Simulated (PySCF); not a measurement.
Al2(mu-H)2(H)4 (Al2H6), SMILES [AlH3].[AlH3] (of the two monomers; the molecule is their bridged dimer), neutral, multiplicity 1.

The structure is a stationary point at B3LYP-D3(BJ)/def2-TZVP. The isomer is the one that the SMILES or the coordinates give; other isomers of the formula were not compared.

Computed with TDA-LC-ωPBE/def2-SVPD in PySCF 2.14.0.

Vertical excitations. The molecule is in vacuum. State labels are in the subgroup D2h.

Computed UV-visible absorptions:
| state | symmetry | energy (eV) | λ (nm) | f | main pairs |
|---|---|---|---|---|---|
| S1 | B1g | 6.94 | 179 | 0.000 | HOMO→LUMO 86 % |
| S2 | Au | 7.25 | 171 | 0.000 | HOMO−1→LUMO 79 %, HOMO→LUMO+6 19 % |
| S3 | B2g | 7.60 | 163 | 0.000 | HOMO−2→LUMO 89 % |
| S4 | B2u | 8.40 | 148 | 0.001 | HOMO→LUMO+2 26 %, HOMO−2→LUMO+4 25 %, HOMO−1→LUMO+3 21 %, HOMO→LUMO+9 11 % |
| S5 | B3g | 8.44 | 147 | 0.000 | HOMO→LUMO+3 55 %, HOMO→LUMO+1 20 %, HOMO−1→LUMO+2 9 %, HOMO−1→LUMO+9 9 % |
| S6 | B1u | 8.47 | 146 | 0.133 | HOMO−3→LUMO 86 % |
| S7 | B3g | 8.79 | 141 | 0.000 | HOMO→LUMO+1 51 %, HOMO→LUMO+3 23 %, HOMO−1→LUMO+2 13 % |
| S8 | B2u | 8.84 | 140 | 0.396 | HOMO→LUMO+2 32 %, HOMO→LUMO+5 25 %, HOMO−2→LUMO+4 17 %, HOMO−1→LUMO+3 15 % |
| S9 | B1u | 9.01 | 138 | 0.529 | HOMO→LUMO+4 79 % |
| S10 | B3u | 9.05 | 137 | 0.000 | HOMO−3→LUMO+1 33 %, HOMO−2→LUMO+6 22 %, HOMO−4→LUMO 14 %, HOMO−3→LUMO+3 14 % |
| T1 | B1g | 6.32 | 196 | 0 | HOMO→LUMO 79 %, HOMO−1→LUMO+6 15 % |
| T2 | Au | 6.58 | 188 | 0 | HOMO−1→LUMO 71 %, HOMO→LUMO+6 22 % |
| T3 | B2g | 6.89 | 180 | 0 | HOMO−2→LUMO 80 % |
| T4 | B1u | 7.10 | 175 | 0 | HOMO−3→LUMO 83 % |
Triplets are in the Tamm–Dancoff approximation.
